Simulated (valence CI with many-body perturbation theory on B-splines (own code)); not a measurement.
Am⁴⁴⁺: calculated level list

Level of theory: valence CI with perturbative core correlation (CI+MBPT): five valence electrons over a frozen Dirac-Fock core [Kr] 4d10, a basis of 7 s, 7 p, 7 d, 7 f, 4 g, 2 h functions for each j, with the one-electron correlation potential Σ1, the two-electron term Σ2, the three-electron term Σ3, Breit, model QED; selected CI, second order for the rest, scaled by the run's own slope (own B-spline code, finite nucleus).

The last digits are not significant, and no measured levels were compared; by estimate large intervals hold to a few tenths of a per cent, small ones and those within an open d or f shell to about a per cent. Among the levels kept, up to 540 cm⁻¹ of a level comes from second order outside the variational space, and about a tenth of that is noise between levels of different J, which matters for small intervals. Only levels of the ground parity were solved; by the run's estimate the other parity begins above the list, which can be wrong where configurations are misplaced.

Levels 1 to 45 of 50, with energies above the lowest level, (4f5/2^5) J=5/2. "Leading %" is the weight of the configuration and term that name the level; weights of strongly mixed levels are sums over their largest components and can fall short, so below about 35 % the name and the second component can differ from the true leading terms, or belong to a minority configuration. In the jj column 3d3/2^4 stands for four electrons in 3d with j = 3/2.

```tsv
No.	Configuration	Term	J	E (cm⁻¹)	Leading %	g	Second component	Leading jj
1	4f⁵	⁴G°	5/2	0	36	0.716	21 % 4f⁵ ⁶H°	4f5/2^5 (93 %)
2	4f⁵	⁶H°	7/2	101660	46	0.956	35 % 4f⁵ ⁴G°	4f5/2^4 4f7/2 (94 %)
3	4f⁵	⁶H°	5/2	113530	32	0.913	15 % 4f⁵ ⁴D°	4f5/2^4 4f7/2 (90 %)
4	4f⁵	⁴F°	3/2	120280	36	0.847	35 % 4f⁵ ⁶F°	4f5/2^4 4f7/2 (96 %)
5	4f⁵	⁶F°	1/2	133330	44	-0.148	34 % 4f⁵ ⁴D°	4f5/2^4 4f7/2 (89 %)
6	4f⁵	⁶H°	9/2	144120	33	1.011	16 % 4f⁵ ⁴I°	4f5/2^4 4f7/2 (82 %)
7	4f⁵	²L°	15/2	144370	27	0.995	22 % 4f⁵ ²K°	4f5/2^4 4f7/2 (97 %)
8	4f⁵	⁴I°	11/2	157640	22	1.013	17 % 4f⁵ ⁴K°	4f5/2^4 4f7/2 (87 %)
9	4f⁵	⁴I°	13/2	163110	21	1.004	20 % 4f⁵ ⁴L°	4f5/2^4 4f7/2 (88 %)
10	4f⁵	⁶F°	7/2	168470	25	1.114	17 % 4f⁵ ⁴F°	4f5/2^4 4f7/2 (73 %)
11	4f⁵	⁴G°	9/2	189970	17	1.121	17 % 4f⁵ ²G°	4f5/2^4 4f7/2 (75 %)
12	4f⁵	⁴P°	5/2	207410	21	1.311	16 % 4f⁵ ⁶F°	4f5/2^4 4f7/2 (74 %)
13	4f⁵	⁴G°	11/2	214640	28	1.152	20 % 4f⁵ ²H°	4f5/2^4 4f7/2 (72 %)
14	4f⁵	⁴P°	3/2	229270	28	1.583	22 % 4f⁵ ⁶P°	4f5/2^4 4f7/2 (86 %)
15	4f⁵	⁶H°	9/2	238110	26	1.003	25 % 4f⁵ ⁴I°	4f5/2^3 4f7/2^2 (85 %)
16	4f⁵	⁶F°	5/2	241730	29	0.904	24 % 4f⁵ ⁶H°	4f5/2^3 4f7/2^2 (90 %)
17	4f⁵	⁴M°	15/2	249390	34	1.067	30 % 4f⁵ ⁴I°	4f5/2^3 4f7/2^2 (95 %)
18	4f⁵	⁴F°	3/2	251530	50	0.737	32 % 4f⁵ ⁶F°	4f5/2^3 4f7/2^2 (94 %)
19	4f⁵	⁶H°	11/2	251990	39	1.030	31 % 4f⁵ ⁴K°	4f5/2^3 4f7/2^2 (80 %)
20	4f⁵	⁶H°	13/2	257230	35	1.049	34 % 4f⁵ ⁴L°	4f5/2^3 4f7/2^2 (85 %)
21	4f⁵	²P°	1/2	258860	55	0.247	38 % 4f⁵ ⁶F°	4f5/2^3 4f7/2^2 (88 %)
22	4f⁵	²G°	7/2	260970	26	1.001	21 % 4f⁵ ⁴H°	4f5/2^3 4f7/2^2 (76 %)
23	4f⁵	⁴M°	17/2	266040	54	1.016	19 % 4f⁵ ⁴L°	4f5/2^3 4f7/2^2 (99 %)
24	4f⁵	⁴G°	7/2	276430	39	1.003	12 % 4f⁵ ⁶H°	4f5/2^3 4f7/2^2 (88 %)
25	4f⁵	²D°	5/2	283520	21	1.105	16 % 4f⁵ ²F°	4f5/2^3 4f7/2^2 (72 %)
26	4f⁵	⁶F°	9/2	284130	31	1.067	24 % 4f⁵ ⁴I°	4f5/2^3 4f7/2^2 (73 %)
27	4f⁵	⁴L°	15/2	288740	50	1.001	23 % 4f⁵ ⁴K°	4f5/2^3 4f7/2^2 (95 %)
28	4f⁵	⁴H°	9/2	290300	32	1.032	26 % 4f⁵ ⁴G°	4f5/2^3 4f7/2^2 (91 %)
29	4f⁵	²N°	19/2	291620	34	1.032	33 % 4f⁵ ⁴M°	4f5/2^3 4f7/2^2 (93 %)
30	4f⁵	²N°	21/2	294690	46	1.037	30 % 4f⁵ ²O°	4f5/2^3 4f7/2^2 (97 %)
31	4f⁵	⁴P°	3/2	295650	36	1.492	15 % 4f⁵ ⁶P°	4f5/2^3 4f7/2^2 (86 %)
32	4f⁵	⁴H°	11/2	297350	24	1.050	23 % 4f⁵ ⁴I°	4f5/2^3 4f7/2^2 (90 %)
33	4f⁵	⁴D°	7/2	297370	29	1.346	28 % 4f⁵ ⁶P°	4f5/2^4 4f7/2 (53 %)
34	4f⁵	²M°	17/2	298960	49	1.001	28 % 4f⁵ ²L°	4f5/2^3 4f7/2^2 (97 %)
35	4f⁵	⁴K°	13/2	300110	48	0.988	26 % 4f⁵ ²K°	4f5/2^3 4f7/2^2 (94 %)
36	4f⁵	²K°	13/2	303470	31	1.035	29 % 4f⁵ ⁴I°	4f5/2^3 4f7/2^2 (95 %)
37	4f⁵	⁴G°	5/2	310670	38	0.848	33 % 4f⁵ ⁴F°	4f5/2^3 4f7/2^2 (87 %)
38	4f⁵	⁴F°	9/2	312390	24	1.067	20 % 4f⁵ ²G°	4f5/2^3 4f7/2^2 (90 %)
39	4f⁵	⁶F°	11/2	312610	26	1.079	25 % 4f⁵ ²I°	4f5/2^3 4f7/2^2 (64 %)
40	4f⁵	²K°	15/2	325260	38	1.076	25 % 4f⁵ ⁴I°	4f5/2^3 4f7/2^2 (91 %)
41	4f⁵	⁴G°	5/2	327360	37	1.132	27 % 4f⁵ ⁶P°	4f5/2^3 4f7/2^2 (90 %)
42	4f⁵	⁴D°	7/2	328880	23	1.113	18 % 4f⁵ ⁴F°	4f5/2^3 4f7/2^2 (75 %)
43	4f⁵	²H°	11/2	334630	41	1.010	20 % 4f⁵ ⁴I°	4f5/2^3 4f7/2^2 (90 %)
44	4f⁵	²D°	3/2	337910	26	1.284	18 % 4f⁵ ⁴F°	4f5/2^3 4f7/2^2 (93 %)
45	4f⁵	⁴H°	7/2	338550	25	0.970	21 % 4f⁵ ²G°	4f5/2^3 4f7/2^2 (86 %)
```

Where two levels of one J and parity lie close, their mixing, g and order are uncertain.

The ionisation energy to 4f⁴ ⁵I4 of the next ion comes out as 2175.1 eV (NIST: 2160 ± 110 eV (theoretical)). All 50 levels together are meant to be complete up to 359500 cm⁻¹.

The run behind this took 9.5 min (wall time) on one thread of Intel Xeon at 2.3 GHz. The host was shared, so the time is rough.
